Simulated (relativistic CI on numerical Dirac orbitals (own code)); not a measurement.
## Forbidden lines of Sg101+

Method of calculation: Dirac-Coulomb-Breit CI, separate exchange-only KLI orbitals for each configuration, a model potential for QED, unscaled Slater integrals (own radial code, finite nucleus).

CI space (outside the closed core 1s2): 2s²2p, 2s2p², 2p³, 2s²3s, 2s²3p, 2s²3d, 2p²3s, 2p²3p, 2s2p3s, 2p²3d, 2s2p3p, 2s²4s, 2s2p3d, 2s²4p, 2s²4d, 2s²4f. Levels of other configurations are missing.

```csv
λ vac (nm),Lower,Upper,Type,A (s⁻¹),gf,Branching (%)
0.03383,2s²2p ²P°1/2 [1],2s²4f ²F°5/2 [65],E2,4.65e+13,4.79e-03,2.8
0.04109,2s²2p ²P°3/2 [3],2s2p3d ²F°7/2 [100],E2,1.02e+14,2.06e-02,3.7
0.04114,2s2p² ⁴P3/2 [4],2p²3d ⁴D7/2 [103],E2,1.31e+14,2.67e-02,19.4
0.04117,2s2p² ²D5/2 [5],2p²3d ²G9/2 [104],E2,1.45e+14,3.68e-02,24.1
0.04120,2s²2p ²P°3/2 [3],2s2p3d ²P°1/2 [99],E2,1.73e+14,8.79e-03,2.2
0.04124,2s²2p ²P°3/2 [3],2s2p3d ²D°3/2 [98],E2,1.70e+14,1.74e-02,2.7
0.04127,2s²2p ²P°1/2 [1],2s2p3d ²P°3/2 [42],E2,1.68e+14,1.71e-02,2.4
0.04129,2s²2p ²P°1/2 [1],2s2p3d ²F°5/2 [41],E2,1.46e+14,2.23e-02,2.0
0.04185,2s2p² ⁴P3/2 [4],2p²3d ⁴D1/2 [90],E2,1.26e+14,6.61e-03,4.8
0.04188,2s2p² ⁴P3/2 [4],2p²3d ⁴F3/2 [88],E2,1.01e+14,1.06e-02,2.8
0.04188,2s2p² ⁴P3/2 [4],2p²3d ⁴F5/2 [87],E2,5.25e+13,8.29e-03,3.6
0.04192,2s2p² ²D5/2 [5],2p²3d ²G7/2 [89],E2,5.47e+13,1.15e-02,5.6
0.04194,2s2p² ²D5/2 [5],2p²3d ⁴F5/2 [87],E2,4.22e+13,6.67e-03,2.9
0.04206,2s2p² ⁴P1/2 [2],2p²3d ²D3/2 [39],E2,1.39e+14,1.47e-02,9.6
0.04208,2s²2p ²P°1/2 [1],2s2p3d ²F°5/2 [33],E2,1.06e+14,1.68e-02,7.8
0.04211,2s2p² ²D3/2 [6],2p²3d ²G7/2 [89],E2,7.44e+13,1.58e-02,7.6
0.04214,2s2p² ²P1/2 [7],2p²3d ⁴F5/2 [87],E2,3.76e+13,6.01e-03,2.6
0.04271,2s²2p ²P°1/2 [1],2s²3p ²P°3/2 [26],E2,1.81e+13,1.98e-03,13.0
0.04294,2s2p² ⁴P1/2 [2],2s2p3p ²D5/2 [29],E2,1.46e+13,2.43e-03,11.9
0.04380,2s²2p ²P°3/2 [3],2s²4f ²F°7/2 [66],E2,6.22e+13,1.43e-02,4.0
```

Terms are leading LS components. Brackets give the number of a level in order of energy, since labels repeat. The list gives strong lines, with weight on those to low levels, among the lowest 116 of 132 levels, so that lines to higher ones, which can be the strongest, are missing. Levels whose partners in the same complex of configurations lie outside the list can be far off, and so can their lines. Rates are taken at the computed energies, electric ones in the length gauge.

At this charge energies of transitions that change n are usually good to better than 1 %, and those within a shell (Δn = 0) to a few per cent.

LS names give the leading component of a level, which can be under half, so a name can repeat, a term be missing and a line seem to break the LS rules.

The calculation behind this took 1 s on one thread (processor not recorded).
